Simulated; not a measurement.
The numbers below are computed, except where a source is named.
Excited configurations of Po3+: one electron is placed in a higher orbital outside [Hg]. The ground configuration is [Hg] 6p1. Level of theory: scalar-relativistic Kohn-Sham, PBE, spin-polarised, spherical densities, point nucleus; open shells are filled with parallel spins first (spin-orbit coupling, left out, can overturn this in heavy ions) (a radial shooting solver on a logarithmic mesh with Libxc functionals). Excitation = E - E(ground); binding = E(ion) - E, where the ion is the core of charge +4; n* = 4/sqrt(2 binding) in atomic units, and the quantum defect is n - n*.

| outer orbital | excitation (eV) | binding (eV) | n* | quantum defect | <r> (bohr) |
|---|---|---|---|---|---|
| 5f | 18.047 | 16.786 | 3.601 | 1.399 | 3.108 |
| 6d | 13.779 | 21.054 | 3.216 | 2.784 | 3.345 |
| 6f | 23.818 | 11.016 | 4.445 | 1.555 | 6.031 |
| 7s | 13.511 | 21.323 | 3.195 | 3.805 | 4.004 |
| 7p | 17.552 | 17.281 | 3.549 | 3.451 | 4.721 |
| 7d | 22.479 | 12.355 | 4.198 | 2.802 | 6.179 |
| 7f | 27.285 | 7.549 | 5.370 | 1.630 | 9.614 |

The Delta-SCF ionisation energy is 34.834 eV (NIST Atomic Spectra Database: 36 eV, theoretical). Self-interaction in the functional shifts the binding energies and quantum defects, so they are the method's values and not measured ones. Open shells are spherical and high-spin; term and fine-structure splittings are not resolved. Spin-orbit splitting is averaged out at the scalar-relativistic level.

Run times: 9 timed runs behind this took 0.3 to 0.42 s of wall time each (median 0.34 s), on one thread (processor not recorded).
